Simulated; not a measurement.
def2 core potentials replace the inner electrons of Sn.

**drum (HSn)5(2,2,2-trifluoroethylSn)O6(HCO2)6 (charge 0, multiplicity 1)**

Method: PBE0-D3(BJ)/def2-SVP // PBE-D3(BJ)/def2-SVP.

- HOMO = -8.28 eV
- dipole moment = 1.54 D
- LUMO = -1.86 eV
- HOMO–LUMO gap = 6.42 eV
- total energy = -3249.1630 Ha

```xyz
48

Sn     2.0702     0.0701     0.4227
O      0.7514     1.7353     0.3992
Sn    -1.3118     1.9128     0.9176
O     -2.1116    -0.0442     0.6692
Sn    -1.2269    -1.9807     0.7592
O      0.8221    -1.6341     0.2636
O      1.5317     0.1418    -1.6390
Sn     0.6362     2.0773    -1.7124
O     -1.4012     1.7407    -1.2158
Sn    -2.6555     0.0283    -1.4006
O     -1.3250    -1.6359    -1.3545
Sn     0.7269    -1.8204    -1.8688
O      3.6782     1.5315    -0.0146
O      2.7096     2.8592    -1.6029
C      3.6560     2.4795    -0.8554
H      4.6081     3.0624    -0.9478
O      0.2553     4.2065    -1.2694
O     -1.0184     4.0952     0.6246
C     -0.3990     4.6945    -0.3000
H     -0.4308     5.8134    -0.2588
O     -3.4106     2.6207     0.8419
O     -4.3158     1.3792    -0.8496
C     -4.3355     2.2639     0.0565
H     -5.3087     2.8047     0.1783
O     -4.2578    -1.4280    -0.9684
O     -3.2933    -2.7755     0.6047
C     -4.2358    -2.3905    -0.1449
H     -5.1851    -2.9807    -0.0722
O     -0.8182    -4.1107     0.2850
O      0.4640    -3.9953    -1.6026
C     -0.1634    -4.5971    -0.6803
H     -0.1311    -5.7156    -0.7304
O      2.8366    -2.5126    -1.8015
O      3.7357    -1.2865    -0.0955
C      3.7575    -2.1663    -1.0085
H      4.7295    -2.7099    -1.1270
H     -1.2482     2.0746     2.6216
H     -1.1721    -2.2879     2.4397
H      0.5450     2.3225    -3.4099
H     -3.0369     0.0902    -3.0750
H      0.6526    -1.9327    -3.5813
C      2.6453     0.1153     2.5169
C      1.6659    -0.5696     3.4241
F      1.6395    -1.9101     3.2415
F      1.9332    -0.3492     4.7326
F      0.3853    -0.1152     3.2098
H      2.7161     1.1860     2.7818
H      3.6410    -0.3571     2.5969
```
